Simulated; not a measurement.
Cost and result up the ladder for GaMe2(PH2) (C₂H₈GaP) (12 atoms). Total charge 0; singlet. Geometry: PBE0-D4/def2-SVP.

```xyz
12

Ga    0.0813    0.0671   -0.1101
C    -0.4042    1.1960    1.4321
H    -1.3932    1.6586    1.2885
H     0.3242    2.0190    1.5255
H    -0.4096    0.6352    2.3786
C     0.8006   -1.7546    0.1087
H     0.0855   -2.3780    0.6703
H     1.7280   -1.7167    0.7047
H     1.0215   -2.2507   -0.8469
P    -0.0085    1.0115   -2.2371
H    -0.5580   -0.1460   -2.8689
H    -1.2676    1.6585   -2.0455
```

The program on 4 threads of Arm Neoverse V2 on a shared host. Times are rough, and most runs start from the orbitals of an earlier one. ωB97X-V/def2-TZVP serves as the yardstick here, not as an exact answer. Differences are given only for rows in sets of like size (and for xTB, whose basis is part of the method), since another set adds its own error. Binding counts from free atoms at the same level (Ga doublet, C triplet, H doublet, P quartet; other spins of the atoms weren't run), without zero-point energy or a counterpoise term.

The 6-31G sets use Cartesian d functions. B3LYP takes the VWN-RPA correlation. HSE06 is defined as in plane-wave codes, on full-range PBE exchange. Correlated methods freeze 16 core orbitals; core or outer-core shells of Ga are correlated, in sets that lack core-valence functions.

Correlated methods converge slowly with the basis.

```json
{"level": "HSE06-D4/def2-TZVP", "functions": "195", "binding energy per atom (eV)": "3.41", "difference from ωB97X-V/def2-TZVP (eV)": "-0.02"}
{"level": "r2SCAN0-D4/def2-TZVP", "functions": "195", "binding energy per atom (eV)": "3.39", "difference from ωB97X-V/def2-TZVP (eV)": "-0.04"}
{"level": "BLYP-D4/def2-TZVP", "functions": "195", "binding energy per atom (eV)": "3.38", "difference from ωB97X-V/def2-TZVP (eV)": "-0.05"}
{"level": "HF/6-31G", "functions": "76", "binding energy per atom (eV)": "2.39", "difference from ωB97X-V/def2-TZVP (eV)": "–"}
{"level": "PBE-D4/def2-SVP", "functions": "118", "binding energy per atom (eV)": "3.44", "difference from ωB97X-V/def2-TZVP (eV)": "–"}
{"level": "PBE0-D4/def2-TZVP", "functions": "195", "binding energy per atom (eV)": "3.41", "difference from ωB97X-V/def2-TZVP (eV)": "-0.02"}
{"level": "B3LYP-D4/6-31G", "functions": "76", "binding energy per atom (eV)": "3.35", "difference from ωB97X-V/def2-TZVP (eV)": "–"}
{"level": "ωB97X-V/def2-TZVP", "functions": "195", "binding energy per atom (eV)": "3.43", "difference from ωB97X-V/def2-TZVP (eV)": "0.00"}
{"level": "r2SCAN-D4/def2-TZVP", "functions": "195", "binding energy per atom (eV)": "3.42", "difference from ωB97X-V/def2-TZVP (eV)": "-0.01"}
{"level": "BHLYP-D4/def2-TZVP", "functions": "195", "binding energy per atom (eV)": "3.35", "difference from ωB97X-V/def2-TZVP (eV)": "-0.08"}
{"level": "PBE0-D4/def2-SVP", "functions": "118", "binding energy per atom (eV)": "3.42", "difference from ωB97X-V/def2-TZVP (eV)": "–"}
{"level": "CCSD(T)/def2-TZVP", "functions": "195", "binding energy per atom (eV)": "3.29", "difference from ωB97X-V/def2-TZVP (eV)": "-0.14"}
{"level": "PBE-D4/def2-TZVP (with forces)", "functions": "195", "binding energy per atom (eV)": "3.44", "difference from ωB97X-V/def2-TZVP (eV)": "0.01"}
{"level": "r2SCANh-D4/def2-TZVP", "functions": "195", "binding energy per atom (eV)": "3.41", "difference from ωB97X-V/def2-TZVP (eV)": "-0.03"}
```

**Question.** Estimate how long each takes.

**Answer.** HF/6-31G 0.45 s; PBE-D4/def2-SVP 0.95 s; B3LYP-D4/6-31G 1.1 s; PBE0-D4/def2-SVP 1.4 s; BLYP-D4/def2-TZVP 1.8 s; PBE-D4/def2-TZVP (with forces) 2 s; BHLYP-D4/def2-TZVP 2.5 s; PBE0-D4/def2-TZVP 2.6 s; HSE06-D4/def2-TZVP 2.8 s; r2SCAN-D4/def2-TZVP 3.5 s; r2SCANh-D4/def2-TZVP 4.3 s; r2SCAN0-D4/def2-TZVP 4.4 s; ωB97X-V/def2-TZVP 7 s; CCSD(T)/def2-TZVP 60 s. On shared hardware such times vary by a factor of up to 3.
